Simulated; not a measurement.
Species: Pa II. Configuration: [Hg] 5f4 6p4 7s2 (not the ground configuration). Method: non-relativistic Kohn-Sham, PBE, spin-polarised, spherical densities, point nucleus; open shells are filled with parallel spins first (spin-orbit coupling, left out, can overturn this in heavy ions); relativity is left out, which matters for an element this heavy; computed with a radial shooting solver on a logarithmic mesh with Libxc functionals.

Unscreened Slater integrals over Kohn-Sham orbitals (hartree). They are taken over the spin-up orbitals. Empty in this configuration: 6d.

\begin{tabular}{lr}
integral & value \\ \hline
F0(7s,7s) & 0.21476 \\
F0(7s,5f) & 0.27100 \\
G3(7s,5f) & 0.015526 \\
F0(7s,6p) & 0.26249 \\
G1(7s,6p) & 0.019968 \\
F0(7s,6s) & 0.26600 \\
G0(7s,6s) & 0.011876 \\
F0(7s,6d) & 0.24731 \\
G2(7s,6d) & 0.064676 \\
F0(5f,5f) & 0.63730 \\
F2(5f,5f) & 0.31350 \\
F4(5f,5f) & 0.20265 \\
F6(5f,5f) & 0.14793 \\
F0(5f,6p) & 0.51766 \\
F2(5f,6p) & 0.23213 \\
G2(5f,6p) & 0.15714 \\
G4(5f,6p) & 0.11568 \\
F0(5f,6s) & 0.55864 \\
G3(5f,6s) & 0.16113 \\
F0(5f,6d) & 0.39876 \\
F2(5f,6d) & 0.14122 \\
F4(5f,6d) & 0.077877 \\
G1(5f,6d) & 0.089227 \\
G3(5f,6d) & 0.066395 \\
G5(5f,6d) & 0.049890 \\
F0(6p,6p) & 0.46354 \\
F2(6p,6p) & 0.25515 \\
F0(6p,6s) & 0.48818 \\
G1(6p,6s) & 0.33572 \\
F0(6p,6d) & 0.37618 \\
F2(6p,6d) & 0.18535 \\
G1(6p,6d) & 0.21135 \\
G3(6p,6d) & 0.13262 \\
F0(6s,6s) & 0.51860 \\
F0(6s,6d) & 0.38736 \\
G2(6s,6d) & 0.13817 \\
F0(6d,6d) & 0.32774 \\
F2(6d,6d) & 0.17431 \\
F4(6d,6d) & 0.11640 \\
\end{tabular}

Derived for the open shells (J is the average intra-shell exchange parameter used in DFT+U). 5f: F4/F2 = 0.646, F6/F2 = 0.472, J = (286 F2 + 195 F4 + 250 F6)/6435 = 0.02582 hartree. 6p: J = F2/5 = 0.05103 hartree.

Timing: the calculation behind this needed 0.31 s of wall time on one thread (processor not recorded).
